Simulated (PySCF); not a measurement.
**NaAt at RHF**

Computed with RHF; Na def2-SVPD, At def2-SVPD with ECP60; scalar-relativistic core potentials (PySCF 2.14).

| Quantity | Value |
| --- | --- |
| state | ¹Σ⁺ (singlet), closed shell |
| bond length | 2.854 Å |
| harmonic wavenumber | 227 cm⁻¹ |
| force constant | 0.631 mdyn/Å |
| rotational constant Be | 0.09989 cm⁻¹ |
| anharmonicity ωexe | 0.717 cm⁻¹ |
| vibration–rotation constant αe | 0.000521 cm⁻¹ |
| well depth De to Na + At | 51.6 kcal/mol |
| dissociation energy D0 | 51.3 kcal/mol |
| HOMO–LUMO gap | 7.20 eV |
| bond order (Mayer) | 0.44 |
| dipole moment (positive dipole means Na(−)At(+)) | -9.87 D |

Spin–orbit coupling is left out, which matters for elements this heavy, above all for dissociation energies. Where the molecule has an RHF reference, its open-shell atoms are computed with UHF. Hartree–Fock leaves out correlation, which carries a large part of most bond energies and some tenths to 1 eV of ionisation energies.
